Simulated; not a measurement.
Electron density at the nucleus (e/bohr^3) across the periodic table, neutral atoms in their NIST ground configurations, period by period with the f blocks last; some elements are not shown. Method: scalar-relativistic Kohn-Sham, PBE, spin-unpolarised, spherical densities, finite nucleus; Fermi nuclear charge, rms radius of each element as measured or else 0.836 A^(1/3) + 0.57 fm; computed with a radial shooting solver on a logarithmic mesh with Libxc functionals.

He 3.69
Li 14.1  Be 36  B 73.3  C 130  N 212  O 322  F 466  Ne 649
Mg 1.16e+03  Al 1.51e+03  Si 1.91e+03  P 2.39e+03  S 2.96e+03  Cl 3.61e+03  Ar 4.35e+03
K 5.21e+03  Ca 6.19e+03  Sc 7.3e+03  Ti 8.55e+03  V 9.95e+03  Cr 1.15e+04  Mn 1.33e+04  Fe 1.52e+04  Co 1.74e+04  Ni 1.98e+04  Cu 2.24e+04  Zn 2.53e+04  Ga 2.86e+04  Ge 3.21e+04  As 3.6e+04  Se 4.03e+04  Br 4.5e+04  Kr 5.01e+04
Rb 5.58e+04  Sr 6.2e+04  Zr 7.61e+04  Nb 8.41e+04  Mo 9.27e+04  Tc 1.02e+05  Ru 1.12e+05  Rh 1.24e+05  Pd 1.36e+05  Ag 1.49e+05  Cd 1.64e+05  In 1.8e+05  Sn 1.97e+05  Sb 2.15e+05  Te 2.35e+05  I 2.57e+05  Xe 2.81e+05
Cs 3.06e+05  Ba 3.34e+05  Lu 1.18e+06  Hf 1.28e+06  Ta 1.39e+06  W 1.52e+06  Re 1.65e+06  Os 1.79e+06  Ir 1.95e+06  Pt 2.12e+06  Au 2.3e+06  Hg 2.5e+06  Tl 2.72e+06  Pb 2.96e+06  Bi 3.21e+06  Po 3.49e+06  At 3.81e+06  Rn 4.09e+06
Fr 4.46e+06  Ra 4.85e+06  Lr 1.78e+07  Rf 1.95e+07  Db 2.14e+07  Sg 2.34e+07  Bh 2.57e+07  Hs 2.82e+07
La 3.65e+05  Ce 3.98e+05  Pr 4.34e+05  Nd 4.72e+05  Pm 5.14e+05  Sm 5.57e+05  Eu 6.06e+05  Gd 6.58e+05  Tb 7.2e+05  Dy 7.78e+05  Ho 8.47e+05  Er 9.2e+05  Tm 1e+06  Yb 1.09e+06
Ac 5.31e+06  Th 5.73e+06  Pa 6.3e+06  U 6.77e+06  Np 7.47e+06  Pu 8.03e+06  Am 8.75e+06  Cm 9.65e+06  Bk 1.05e+07  Cf 1.15e+07  Es 1.26e+07  Fm 1.37e+07  Md 1.5e+07  No 1.64e+07

Time and hardware: 105 timed runs behind this needed 0.03 to 2.7 s of wall time each (median 0.12 s), on one thread (processor not recorded).
